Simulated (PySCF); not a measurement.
Ag(CO)(SiH3), CH3AgOSi (singlet state).
Bonds: Ag1–C2, Ag1–Si4, C2–O3. Hydrogens: H5, H6, H7 on Si4.

Level of theory: PBE0-D3(BJ)/def2-SVP geometry optimisation, gas phase, def2 core potentials past Kr (PySCF).

**Question.** How far are the bound atoms from Ag1?

**Answer.** 2 atoms: C2 2.127 Å, Si4 2.425 Å. The nearest atom not counted as bound is O3, at 3.25 Å.

**Question.** What is the shape at Ag1?

**Answer.** Linear: angle 179.9°.

**Question.** What are the other bond lengths?

**Answer.** C2–O3 1.125 Å; Si4–H5, Si4–H6, Si4–H7 1.504 Å.

**Question.** Give some angles away from the centre.

**Answer.** Ag1–C2–O3 179.6°.

**Question.** What are the rotational constants (commonest isotopes, rigid rotor)?

**Answer.** A = 87710, B = 1208, C = 1208 MHz: a prolate symmetric top.

Point group: C3v (tolerance 0.08 Å). Charge 0, singlet. Not checked by PBE0-D3(BJ)/def2-SVP frequencies.

Cost: the PBE0-D3(BJ)/def2-SVP geometry optimisation behind this (7 atoms in its input) took 40 s of wall time on one thread of Arm Neoverse V1, with a peak memory of 0.36 GiB. The host was shared with other jobs.
